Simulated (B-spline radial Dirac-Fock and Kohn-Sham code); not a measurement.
## Hs⁵⁺: non-radiative channels of the N5 vacancy

System: hassium as Hs⁵⁺, [Rn] 5f14 6d3 (predicted ground configuration).

Calculated with a radial atomic solver, using independent-particle radiative and Coulomb Auger rates from relativistic LDA hole-state orbitals, with Dirac-Fock energies. Kinetic energies are configuration averages from the vacuum level; the two-hole energies are estimated from single-hole states.

| transition | kinetic energy (eV) | width (meV) | share (%) |
| --- | --- | --- | --- |
| N5-N7O3 | 11.13 | 894 | 12.9 |
| N5-N6O4 | 135.6 | 64.4 | 0.9 |
| N5-N6O5 | 159.8 | 810 | 11.7 |
| N5-N7O4 | 163.4 | 975 | 14.0 |
| N5-N7O5 | 188.2 | 1610 | 23.2 |
| N5-O1O3 | 190.4 | 26.9 | 0.4 |
| N5-O2O3 | 291.2 | 27.3 | 0.4 |
| N5-N7P1 | 309.1 | 227 | 3.3 |
| N5-N6O6 | 340.8 | 25.5 | 0.4 |
| N5-N7P2 | 347.4 | 215 | 3.1 |
| N5-O1O5 | 364.3 | 104 | 1.5 |
| N5-N7O6 | 368.5 | 160 | 2.3 |
| N5-N7O7 | 373.6 | 230 | 3.3 |
| N5-N7P3 | 382.6 | 156 | 2.2 |
| N5-N7P4 | 426.3 | 32.9 | 0.5 |
| N5-N7P5 | 429.0 | 51.7 | 0.7 |
| N5-O2O5 | 466.6 | 106 | 1.5 |
| N5-O1O6 | 543.4 | 38.2 | 0.6 |
| N5-O1O7 | 548.0 | 59.5 | 0.9 |
| N5-O3O5 | 631.7 | 131 | 1.9 |
| N5-O4O5 | 781.3 | 139 | 2.0 |
| N5-O5O5 | 805.7 | 153 | 2.2 |
| N5-O5O6 | 984.5 | 147 | 2.1 |
| N5-O5O7 | 990.4 | 176 | 2.5 |

Coster-Kronig rates are the weakest part of this model and often come out 1.5 to 2.5 times too large. The listed channels hold 95 % of the non-radiative rate. Summed by principal shells, of 6.94 eV in all: NNO 69.0 %, NOO 18.2 %, NNP 10.9 %, NOP 1.9 %.
